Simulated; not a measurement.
Reaction (redistribution): `CC(C)[O][InH][F]` + `[OH][Ge][SH]` → `[F][InH][SH]` + `CC(C)[O][Ge][OH]`

Computed with an electronic-structure code on PBE0-D4/def2-TZVP structures; ΔE is electronic, products minus reactants. CCSD(T)/CBS is the MP2 limit (def2-TZVPP, def2-QZVPP) plus CCSD(T) − MP2 in def2-TZVPP, frozen cores. Functionals use def2-TZVPP. Elements past krypton have def2 core potentials. For Ge, In outer-core shells are correlated without core-valence functions, which leaves a few kJ/mol of doubt a bond. Scalar relativity is left out up to krypton. Each species was taken in one conformer, which may not be the lowest.

```csv
level,ΔE (kJ/mol)
PBE0,-61.5
HF/def2-TZVPP,-71.8
MP2/def2-TZVPP,-65.3
MP2/def2-QZVPP,-61.9
```

(1) What does CCSD(T)/CBS give? (Best estimate.)

Largest T1 diagnostic among the species: 0.016.

Results:

(1) The program gave: -58.1 kJ/mol. The listed levels differ from it by -3.4, -13.7, -7.2, -3.8 kJ/mol.

From PBE to PBE0 (25 % exact exchange), in def2-TZVPP and without D4, ΔE moves by −5.5 kJ/mol. In def2-TZVPP, CCSD(T) changes the Hartree–Fock value by +8.4 kJ/mol (the triples alone add +2.0 kJ/mol) and MP2 changes it by +6.5 kJ/mol.

CCSD(T)/CBS has its own doubt, a few kJ/mol and more with outer-core shells, so smaller differences from it don't rank the levels.

Wall times of runs on species here (5 to 14 atoms): PBE0-D4/def2-TZVPP single point (4 runs), 1.8 to 9 s each on 2 threads, plus one NVIDIA H100 GPU for 2 of the runs; PBE0-D4/def2-TZVP vibrational analysis (2 runs), 52 to 53 s each on 2 threads. The processor was AMD EPYC 7R13 (where recorded). Some hosts and some GPUs were shared, and the program was a development build.
